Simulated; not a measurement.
`[CH3][Ga]([F])[SH]` + H–F → `[F][Ga]([F])[SH]` + CH₄ at 600 K and 1 bar (ligand exchange at a Ga–C bond).

Isolated molecules relaxed with PBE0-D4/def2-TZVP; ΔE leaves out vibrations. CBS: MP2 limit from def2 TZ/QZ plus the TZ coupled-cluster correction, frozen cores. This one scheme is used for every species. For Ga outer-core shells are correlated without core-valence functions, which leaves a few kJ/mol of doubt a bond. Scalar relativity is left out up to krypton. One conformer a species, not always the lowest.

```tsv
species	CCSD(T)/CBS energy (Eh)	H − E (kJ/mol)	S (J/(mol·K))
`[CH3][Ga]([F])[SH]`	-2462.06172	180.1	439.1
H–F	-100.39570	42.3	194.0
`[F][Ga]([F])[SH]`	-2522.02273	80.4	389.6
CH₄	-40.46206	140.4	215.7
```

H − E and S are ideal-gas, rigid-rotor, harmonic terms from PBE0-D4/def2-TZVP, for one conformer and one mirror image of each species. 1 Eh = 2625.50 kJ/mol, R = 8.31446 J/(mol·K).

Q: By hand: ΔE, ΔH, ΔS and ΔG.

A: ΔE = (-2522.02273) + (-40.46206) − (-2462.06172) − (-100.39570) = -0.02737 Eh = -71.9 kJ/mol. Δ(H − E) = 80.4 + 140.4 − 180.1 − 42.3 = -1.6, so ΔH = -73.5 kJ/mol. ΔS = 389.6 + 215.7 − 439.1 − 194.0 = -27.8 J/(mol·K). ΔG = -73.5 − 600 × (-27.8)/1000 = -56.8 kJ/mol.

Q: By hand: the equilibrium constant, and the temperature at which ΔG would vanish if ΔH and ΔS stayed fixed.

A: log₁₀ K = −ΔG/(RT ln 10) = 4.9. ΔG = 0 at ΔH/ΔS = 2644 K, far beyond where these terms or the molecules hold.

ΔH outweighs TΔS. A doubt of 5 kJ/mol in ΔE shifts log₁₀ K by 0.4 here. Other conformers and mirror images would add mixing entropy, several J/(mol·K) or more a flexible species. Modes under 60 cm⁻¹, often nearly free rotors, make the harmonic entropy too high. These are equilibria of isolated gas molecules and say nothing of rates. Largest T1 diagnostic: 0.014 (customary marks: 0.02 for closed shells, 0.045 for open ones).

Wall-clock times of runs on species here (2 to 8 atoms): PBE0-D4/def2-TZVP relaxation (4 runs), 0.76 to 90 s each; PBE0-D4/def2-TZVP vibrational analysis (4 runs), 1.2 to 93 s each. They ran on 2 to 4 threads of Arm Neoverse V1 (where recorded). Some hosts were shared with other jobs. The program was a development build.
